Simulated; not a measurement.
All-electron atom: Al3+ in [Ne]. Calculated with a radial shooting solver on a logarithmic mesh with Libxc functionals: scalar-relativistic Kohn-Sham, BP86, spin-polarised, spherical densities, point nucleus.

Unscreened Slater integrals over Kohn-Sham orbitals (eV). They are taken over the spin-up orbitals.

F0(2p,2p): 42.015
F2(2p,2p): 19.178
F0(2p,2s): 40.568
G1(2p,2s): 24.311
F0(2p,1s): 59.544
G1(2p,1s): 7.7503
F0(2s,2s): 39.665
F0(2s,1s): 56.189
G0(2s,1s): 4.4196
F0(1s,1s): 213.26

The calculation behind this took 0.1 s of wall time on one thread (processor not recorded).
